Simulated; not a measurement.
Reaction (hydrogenolysis of the Si–F bond): `O[SiH2]/C=C\[SiH](O)F` + H₂ → `O[SiH2]/C=C\[SiH2]O` + H–F

Calculated with an electronic-structure code (gas phase, PBE0-D4/def2-TZVP geometries, no zero-point term in ΔE). CCSD(T)/CBS adds triple-zeta CCSD(T) − MP2 to the extrapolated MP2 energy (def2 sets, frozen cores). This one scheme is used for every species. Double bonds are as drawn, so ΔE can hold a change between cis and trans. DFT in def2-TZVPP. Each species was taken in one conformer, which may not be the lowest.

```
             level  ΔE (kcal/mol)
            r2SCAN           35.9
              PBE0           31.8
CCSD(T)/def2-TZVPP           33.6
    CCSD/CBS(def2)           33.7
```

Problem. What does CCSD(T)/CBS give? (Estimate.)

Solution. Computed: +34.0 kcal/mol. The listed levels differ from it by 1.9, -2.2, -0.4, -0.3 kcal/mol.

Largest T1 diagnostic among the species: 0.012.

The D4 term adds +1.1 kcal/mol with B3LYP and +0.6 kcal/mol with PBE0; it sums over pairs of atoms, weighted by their polarisabilities, and B3LYP, whose exchange is more repulsive, gets the larger term.

B3LYP here is the variant with VWN-RPA as its local correlation; programs differ in this.

CCSD(T)/CBS has its own doubt, a few kJ/mol and more with outer-core shells, so smaller differences from it don't rank the levels.

Wall times of runs on species here (2 to 14 atoms): PBE0-D4/def2-TZVP vibrational analysis (2 runs), 0.15 to 1.2 s each on 2 threads; PBE0-D4/def2-TZVP relaxation (4 runs), 0.15 to 77 s each on 2 threads, plus one NVIDIA H100 GPU for 2 of the runs. The processor was AMD EPYC 7R13 (where recorded). Some hosts and some GPUs were shared, and the program was a development build.
